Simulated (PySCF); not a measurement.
**Vertical excitation energies**

Compound: C6H10Se.
SMILES: `C#C[C@@H](CC)C[SeH]`

Level of theory: TDDFT wB97X-D/def2-SVPD, vertical, gas phase, core orbitals frozen in the response in PySCF. Isolated species at its PBE0-D3(BJ)/def2-SVP geometry (one conformer only). Relativistic effects, spin–orbit coupling among them, are left out although an element past zinc is present. Torsions of this conformer, `[CH:1]#[C:2][C@@H:3]([CH2:4][CH3:5])[CH2:6][SeH:7]`: C2–C3–C4–C5 -61°, C2–C3–C6–Se7 61°, H–Se7–C6–C3 71°.

Q: Predict the UV-vis stick spectrum at this level.

A: 

```tsv
state	E (eV)	E (kJ/mol)	λ (nm)	f	main configurations (H = HOMO, L = LUMO)
S1	4.91	474	252.5	0.0024	H→L (82%)
S2	5.69	549	217.8	0.032	H→L+1 (91%)
S3	6.54	631	189.7	0.0010	H-1→L+6 (31%), H-1→L (10%), H-2→L+5 (9%)
S4	6.77	654	183.0	0.0010	H-2→L+6 (26%), H-1→L+5 (12%), H-2→L (10%)
S5	6.79	655	182.6	0.0013	H-2→L+5 (24%), H-2→L+3 (14%), H-1→L+6 (12%)
S6	6.88	664	180.1	0.0062	H→L+2 (46%), H→L+3 (36%)
```

The lowest singlet comes at 253 nm (474 kJ/mol) in the ultraviolet; it is very weak; its leading configuration is HOMO→LUMO (82%). The most intense listed level is S2 at 5.69 eV (218 nm, f = 0.032), 0.78 eV above S1. Löwdin shares by element: HOMO selenium 76%, carbon 9% or more, hydrogen 6% or more; LUMO selenium 56%, hydrogen 15% or more, carbon 8% or more (atoms not listed hold the other 20%). The listed states span 1.97 eV, and the widest gap between neighbours is 0.84 eV (S2 to S3). Of the 6 states listed, 1 reaches f = 0.01 and none stays under 0.0005. The oscillator strengths of these states sum to 0.043; summed over the whole spectrum of an exact calculation they would give the number of electrons, 80 (Thomas–Reiche–Kuhn). Only the lowest 6 singlets were computed, as vertical energies without vibronic structure.

Time: 75 s of wall time (with the writing of density and orbital grids). Hardware: x86-64 server, one thread, no GPU (shared host).
